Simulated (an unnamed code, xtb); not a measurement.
# C4H6Zn: 12 structures ranked

12 gas-phase structures of C4H6Zn, found in a search over its isomers (lower ones may exist). Each was relaxed with GFN2-xTB:

A. `C=C[C](=C)[ZnH]`, a singlet
B. `[CH2]1[Zn][C@@H]2C[C@H]12`, a singlet
C. `C=C/C=[CH]/[ZnH]`, a singlet
D. `CCC#[C][ZnH]`, a singlet
E. a singlet given by its coordinates
F. a singlet given by its coordinates
G. `C#CC[CH2][ZnH]`, a singlet
H. `[ZnH][C@]12C[C@H]1C2`, a singlet
I. `C=C/C=[CH]\[ZnH]`, a singlet
J. `C1=[CH][Zn][CH2]C1`, a singlet
K. `[ZnH][CH]=C1CC1`, a singlet
L. `C[C]1=C[CH2][Zn]1`, a singlet

F (Å):

```xyz
11

C     1.5957    2.3350    2.6345
C     0.5171    1.5294    2.3881
C     0.5967    0.3616    1.6014
C     1.7588   -0.0649    1.0181
Zn    2.3039    2.2379    0.2552
H     1.4511    3.2685    3.1560
H     2.5882    1.9187    2.7258
H    -0.4712    1.8945    2.6363
H    -0.3356   -0.0959    1.2962
H     2.7125    0.0980    1.4985
H     1.7345   -0.9070    0.3438
```

Close contacts (Å): C1–C2 1.37, C1–Zn5 2.48, C2–C3 1.41, C3–C4 1.37, C4–Zn5 2.49, C1–H6 1.08, C1–H7 1.08, C2–H8 1.08, C3–H9 1.08, C4–H10 1.08, C4–H11 1.08.

E (Å):

```xyz
11

C    -0.6297    0.4307   -0.6031
C     0.4338    1.4202   -1.0854
C     0.8133    2.3674   -0.0482
C     0.7991    2.8575    1.0728
Zn   -0.5473    1.9078    2.7170
H    -0.8794   -0.2749   -1.3922
H    -0.2628   -0.1256    0.2592
H    -1.5344    0.9623   -0.3108
H     1.3276    0.8747   -1.4051
H     0.0553    1.9773   -1.9485
H     1.2124    3.6423    1.6569
```

Close contacts (Å): C1–C2 1.53, C2–C3 1.46, C3–C4 1.22, C4–Zn5 2.33, C1–H6 1.09, C1–H7 1.09, C1–H8 1.09, C2–H9 1.09, C2–H10 1.09, C4–H11 1.06.

Question: Estimate their order in r2SCAN-D4/def2-SVP energy at these geometries, lowest first.

Answer: Calculated order at r2SCAN-D4/def2-SVP: F (0.0), I (0.5), A (1.8), D (1.9), C (2.5), J (6.9), K (15.7), H (16.4), E (19.8), G (20.9), L (21.1), B (26.6) kcal/mol. Less than 1 kcal/mol parts F and I; A and D; D and C; K and H; G and L, so the order within those pairs means little.

Energies above the lowest of each column, in kcal/mol; the last columns are at B3LYP-D3(BJ)/def2-SVP geometries and were run for some of them only (a dash: not run or not comparable):

```tsv
structure	GFN2-xTB	HF/STO-3G	r2SCAN-D4/def2-SVP	B3LYP-D3(BJ)/def2-SVP	CCSD(T)/def2-SVP + ΔMP2/def2-TZVPP
F	0.0	99.1	0.0	–	–
I	14.6	121.5	0.5	0.0	0.0
A	16.0	123.4	1.8	1.3	1.0
D	7.3	89.9	1.9	3.0	–
C	17.3	96.5	2.5	0.5	0.0
J	19.2	0.0	6.9	9.9	–
K	18.7	106.0	15.7	–	–
H	20.8	117.4	16.4	–	–
E	12.1	108.8	19.8	–	–
G	22.8	124.2	20.9	–	–
L	23.6	10.6	21.1	–	–
B	21.5	15.5	26.6	–	–
```

CCSD(T)/def2-SVP + ΔMP2/def2-TZVPP puts C lowest of those it was run on, with A and I within 1 kcal/mol; GFN2-xTB picks F, HF/STO-3G picks J, r2SCAN-D4/def2-SVP picks F. CCSD(T)/def2-SVP + ΔMP2/def2-TZVPP orders those it was run on as C (0.0), I (0.0), A (1.0) kcal/mol. Less than 1 kcal/mol parts C and I; I and A, so the order within those pairs means little. Some further structures that were screened fall inside this span and aren't listed. Flexible structures stand in one conformer each, not always the lowest. Frequencies (B3LYP-D3(BJ)/def2-SVP) were run for A, C, I alone. ΔMP2 is the change of the MP2 energy from the smaller to the larger basis.

Over these structures GFN2-xTB departs from r2SCAN-D4/def2-SVP by 6.0 kcal/mol on average once a common shift is removed. The r2SCAN-D4/def2-SVP energy: about 7.5 s on a shared host (unnamed code).

Hardware used for the timed runs behind this: 2 threads of AMD EPYC (Zen 3). The machines were shared, and the unnamed code was a development build.
